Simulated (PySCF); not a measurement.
Ligand exchange on a metal centre used in film growth or etching (W NH2-CH3). Gas-phase values, no solvent. One relaxed conformer stands for each flexible species; it need not be the lowest.

The LUMO from two functionals at the same geometries (r2SCAN-D4/def2-SVP), both in PySCF: PBE-D3(BJ)/def2-TZVP and TPSSh-D3(BJ)/def2-TZVP. 

```
species                                       PBE-D3(BJ)/def2-TZVP (eV)  TPSSh-D3(BJ)/def2-TZVP (eV)
--------------------------------------------  -------------------------  ---------------------------
0 of 6 NH2 replaced by CH3 ([W(NH2)6])                            -1.75                        -1.41
1 of 6 NH2 replaced by CH3 ([W(NH2)5(CH3)])                       -2.14                        -1.78
2 of 6 NH2 replaced by CH3 ([W(NH2)4(CH3)2])                      -2.26                        -1.88
3 of 6 NH2 replaced by CH3                                        -2.76                        -2.37
4 of 6 NH2 replaced by CH3 ([W(NH2)2(CH3)4])                      -2.55                        -2.12
5 of 6 NH2 replaced by CH3 ([W(NH2)(CH3)5])                       -3.14                        -2.72
6 of 6 NH2 replaced by CH3 ([W(CH3)6])                            -2.93                        -2.49
```

Over these rows, drawn at random from the members with no instability flagged (it was tested for open shells, ions and some series alone), PBE minus TPSSh-D3(BJ): mean -0.39 eV, from -0.44 eV to -0.34 eV.
